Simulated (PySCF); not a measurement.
Finite-field polarisability of Ru²⁺ (ruthenium, charge +2)

[Kr] 4d6, high-spin 5D determinant. All numbers are calculated (PySCF 2.14, scalar relativity through the core potential, in def2-QZVPPD with the def2 core potential (28 electrons) (7s5p4d4f2g, 88 functions)). Frozen: 4s2 4p6. Energy changes in a uniform field (μhartree):

| axis | F (au) | HF | MP2 | CCSD | CCSD(T) |
| --- | --- | --- | --- | --- | --- |
| x | 0.0051 | -99.382 | -102.470 | -102.788 | -103.475 |
| x | 0.0102 | -397.634 | -409.999 | -411.273 | -414.026 |
| z | 0.0054 | -99.583 | -101.139 | -101.524 | -101.993 |
| z | 0.0108 | -398.458 | -404.688 | -406.233 | -408.111 |

By symmetry the remaining axis equals x.

**Question.** Derive α along x at CCSD(T) from the two fields.

**Answer.** With ΔE = −αF²/2 − γF⁴/24, α = −(16 ΔE(F) − ΔE(2F))/(6F²) = 7.956 bohr³.

**Question.** And the mean polarisability at each level?

**Answer.** The components xx, yy, zz at CCSD(T) are 7.956, 7.956, 6.995, the third axis being equal by symmetry to one of the two computed. Means: HF 7.371, MP2 7.564, CCSD 7.589, CCSD(T) 7.635 bohr³.
